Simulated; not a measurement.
Neutral darmstadtium, configuration [Rn] 5f14 6d9 7s1 (a chosen configuration; the ground configuration is not known).

Calculated with a radial shooting solver on a logarithmic mesh with Libxc functionals: scalar-relativistic Kohn-Sham, PBE, spin-unpolarised, spherical densities, finite nucleus; Fermi nuclear charge, rms radius 6.05 fm (estimated from 0.836 A^(1/3) + 0.57 fm); hard spherical wall at 2.5 bohr.

Energy parts (hartree):
total: -44667.9485
kinetic: 58233.0381
electron-nucleus: -118408.6647
Hartree: 16169.5456
exchange-correlation: -661.8675

Orbitals (lengths in bohr, moments of r in powers of bohr; <r^-3> diverges for s and p1/2; r(max) is where P^2 peaks):
orbital  occ.  eigenvalue (hartree)    r(max)      <r>  <r^-3>   <1/r>
1s          2             -6720.640  0.005536  0.01016       -   178.5
2s          2             -1354.503   0.03555  0.04262       -   42.17
2p          6             -1030.743   0.03264  0.04255  106400   30.60
3s          2             -359.8910    0.1026   0.1111       -   15.10
3p          6             -273.2696    0.1106   0.1202   27770   11.96
3d         10             -218.5389   0.09152   0.1107    2504   10.80
4s          2             -100.4679    0.2274   0.2371       -   6.606
4p          6             -72.41940    0.2531   0.2647    7991   5.423
4d         10             -51.58475    0.2558   0.2734   677.8   4.857
4f         14             -31.94259    0.2160   0.2602   158.8   4.501
5s          2             -24.34042    0.4547   0.4702       -   3.117
5p          6             -15.07911    0.5189   0.5424    2239   2.564
5d         10              -7.58517    0.5720   0.6153   165.8   2.181
5f         14              -0.74706    0.6421   0.7636   26.49   1.707
6s          2              -3.11219    0.9168   0.9890       -   1.372
6p          6              -0.79728     1.128    1.220   402.5   1.057
6d          9               1.09489     1.432    1.441   25.12  0.8597
6f          0               2.99957     1.719    1.571   7.086  0.8207
7s          1               1.66135     1.760    1.585       -  0.8524
7p          0               3.11949     1.893    1.565   380.6  0.9008
7d          0               5.02800     1.991    1.505   44.10  0.9593

The highest occupied level is 7s at 45.208 eV. The density falls to 0.001 e/bohr^3 at r = 2.45 bohr.

Timing: the run behind this took 0.17 s on one thread (processor not recorded).
